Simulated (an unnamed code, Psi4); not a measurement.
Species: tert-butylsilane, C₄H₁₂Si (charge 0, singlet). SMILES: CC(C)([SiH3])C
Coordinates optimised at B3LYP-D3(BJ)/def2-TZVP (unnamed code):
```xyz
17

C      0.6025    -1.5649    -0.2662
C     -0.2157    -0.3044     0.0503
C     -1.4291    -0.2278    -0.8881
C     -0.6939    -0.3524     1.5090
Si     0.8713     1.2293    -0.2033
H      0.9559    -1.5688    -1.2997
H      1.4732    -1.6565     0.3870
H     -0.0124    -2.4598    -0.1241
H     -1.1275    -0.1976    -1.9375
H     -2.0670    -1.1076    -0.7530
H     -2.0397     0.6556    -0.6883
H     -1.3235    -1.2337     1.6711
H      0.1438    -0.4131     2.2074
H     -1.2858     0.5277     1.7698
H      2.0529     1.1790     0.6940
H      1.3469     1.2987    -1.6079
H      0.1020     2.4630     0.0968
```

Wanted: atomisation energy, in kcal/mol. Set-up: six Cartesian d functions in 6-31G* and its kin unless marked 5d; no spin-orbit coupling; valence correlation only; dispersion terms only where a functional's name holds one; non-relativistic; open shells spin-unrestricted; atomisation electronic, to ground-state atoms. CBS(X,Y): correlation extrapolated as X^-3; Hartree-Fock from the larger set. First-principles rows: single points at B3LYP-D3(BJ) geometries (unnamed code).

```json
[
 {"species": "CC(C)(C)[SiH3]", "coefficient": "-1", "E at wB97X-D/6-31G* (Psi4), Eh": "-449.07603", "E at wB97X-V/def2-TZVPD (unnamed code), Eh": "-449.11843"},
 {"species": "C atom", "coefficient": "+4", "E at wB97X-D/6-31G* (Psi4), Eh": "-37.83024", "E at wB97X-V/def2-TZVPD (unnamed code), Eh": "-37.84665"},
 {"species": "H atom", "coefficient": "+12", "E at wB97X-D/6-31G* (Psi4), Eh": "-0.50061", "E at wB97X-V/def2-TZVPD (unnamed code), Eh": "-0.50049"},
 {"species": "Si atom", "coefficient": "+1", "E at wB97X-D/6-31G* (Psi4), Eh": "-289.34133", "E at wB97X-V/def2-TZVPD (unnamed code), Eh": "-289.31750"}
]
```

Coupled cluster (unnamed code) is a level with limits of its own, used here on species with T1 under 0.025 (0.045 for open shells) and stable references: CCSD(T)/CBS(cc-pV(T+d)Z,cc-pV(Q+d)Z). Value to compare with, CCSD(T)/CBS(cc-pV(T+d)Z,cc-pV(Q+d)Z) (unnamed code): 1508.8 kcal/mol. 1 Eh = 627.5095 kcal/mol.

**Question.** Compute it at each level from the table, and compare with CCSD(T)/CBS(cc-pV(T+d)Z,cc-pV(Q+d)Z) (unnamed code).

**Answer.** 
- wB97X-D/6-31G*: the sum of coefficient times E is 2.40642 Eh, or 1510.05 kcal/mol. Result: 1510.1 kcal/mol. Its difference against CCSD(T)/CBS(cc-pV(T+d)Z,cc-pV(Q+d)Z) (unnamed code) is 1.3 kcal/mol.
- wB97X-V/def2-TZVPD: the sum of coefficient times E is 2.40845 Eh, or 1511.33 kcal/mol. Result: 1511.3 kcal/mol. Its difference against CCSD(T)/CBS(cc-pV(T+d)Z,cc-pV(Q+d)Z) (unnamed code) is 2.5 kcal/mol.
